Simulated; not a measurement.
Values are calculated unless marked as measured or tabulated.
Q: The table gives one normalised radial function P(r) = r R(r) (large component) of Es+ in [Rn] 5f10 6d1 7s1 (r in bohr). Level of theory: Dirac Kohn-Sham, LDA (Slater exchange, Perdew-Wang correlation), spin-unpolarised, spherical densities, finite nucleus; open shells fill j = l - 1/2 first; Fermi nuclear charge, rms radius 5.85 fm (estimated from 0.836 A^(1/3) + 0.57 fm) (a radial shooting solver on a logarithmic mesh with Libxc functionals).

| r | P |
|---|---|
| 0.001317 | 0.1011 |
| 0.001799 | 0.1176 |
| 0.002478 | 0.1335 |
| 0.003385 | 0.1448 |
| 0.004662 | 0.1474 |
| 0.006369 | 0.1343 |
| 0.008771 | 0.0968 |
| 0.01208 | 0.0290 |
| 0.0165 | -0.0638 |
| 0.02273 | -0.1638 |
| 0.03105 | -0.2173 |
| 0.04275 | -0.1609 |
| 0.05841 | 0.0280 |
| 0.08044 | 0.2547 |
| 0.1099 | 0.2719 |
| 0.1513 | -0.0576 |
| 0.2084 | -0.4060 |
| 0.2847 | -0.2046 |
| 0.3921 | 0.4288 |
| 0.5357 | 0.5254 |
| 0.7377 | -0.2631 |
| 1.008 | -0.9942 |
| 1.388 | -0.9666 |
| 1.896 | -0.5028 |
| 2.611 | -0.1433 |
| 3.596 | -0.0207 |
| 4.912 | -0.0014 |
| 6.765 | 0.0000 |
| 9.242 | 0.0000 |

Which n and l does it have? It may be an empty orbital.

A: n = 6, l = 0: the number of nodes gives n - l - 1 = 5, the rise at small r points to l (this Dirac orbital starts outside the nucleus as r^gamma with gamma = sqrt((l + 1)^2 - (Z/c)^2) = 0.69; the j = 1/2 orbital of l + 1 starts with the same power, but with a smaller coefficient, and then steepens), and the extent must fit the shell. The curve is that of 6s1/2. 6s1/2: eigenvalue -68.160 eV, 5 radial nodes at r = 0.0134, 0.0563, 0.145, 0.317, 0.676 bohr, <r> = 1.27 bohr, 90 % of the charge inside 1.81 bohr.

The calculation behind this took 0.3 s (wall time) on one thread (processor not recorded).
